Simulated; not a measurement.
Reactions of ClFGeH₄Si (`[F][GeH2][SiH2]Cl`).

Calculated with an electronic-structure code (gas phase, PBE0-D4/def2-TZVP geometries, no zero-point term in ΔE). CCSD(T)/CBS adds triple-zeta CCSD(T) − MP2 to the extrapolated MP2 energy (def2 sets, frozen cores). This one scheme is used for every species. For Ga, Ge outer-core shells are correlated without core-valence functions, which leaves a few kJ/mol of doubt a bond. Scalar relativity is left out up to krypton. Each species was taken in one conformer, which may not be the lowest.

**Question.** Order these by ΔE at CCSD(T)/CBS, lowest first. (Estimate.)
A. `[F][GeH2][SiH2]Cl` + CH₄ → `C[SiH2][GeH2][F]` + HCl
B. `[F][GeH2][SiH2]Cl` + H₂ → `[F][GeH2][SiH3]` + HCl
C. `[F][GeH2][SiH2]Cl` + NH₃ → `[NH2][GeH2][SiH2]Cl` + H–F
D. `[F][GeH2][SiH2]Cl` + `Cc1ccc2ccccc2c1` → `C[SiH2][GeH2][F]` + `Clc1ccc2ccccc2c1`
E. `[F][GeH2][SiH2]Cl` + `[GeH3][C]1=CC1` → `[F][GeH2][C]1=CC1` + `Cl[SiH2][GeH3]`
F. `[F][GeH2][SiH2]Cl` → `[F][GeH]` + `[SiH3]Cl`
G. `[F][GeH2][SiH2]Cl` + `[GaH3]` → `[F][GeH2][GaH2]` + `[SiH3]Cl`
H. `[F][GeH2][SiH2]Cl` → `F[SiH](Cl)[GeH3]`

**Answer.** H (-22.2 kcal/mol), G (-7.0 kcal/mol), E (-3.6 kcal/mol), C (+11.8 kcal/mol), B (+15.9 kcal/mol), A (+22.0 kcal/mol), D (+26.4 kcal/mol), F (+28.6 kcal/mol).

Largest T1 diagnostic: 0.014, for `[F][GeH]`.

Wall-clock times of runs on species here: PBE0-D4/def2-TZVP relaxation (19 runs), 0.15 s to 2.1 min each. They ran on 2 to 5 threads of various AMD EPYC, Arm Neoverse and Intel Xeon processors (where recorded), plus one NVIDIA H100 GPU for 2 of the runs. Some shared hosts and GPUs; development build.
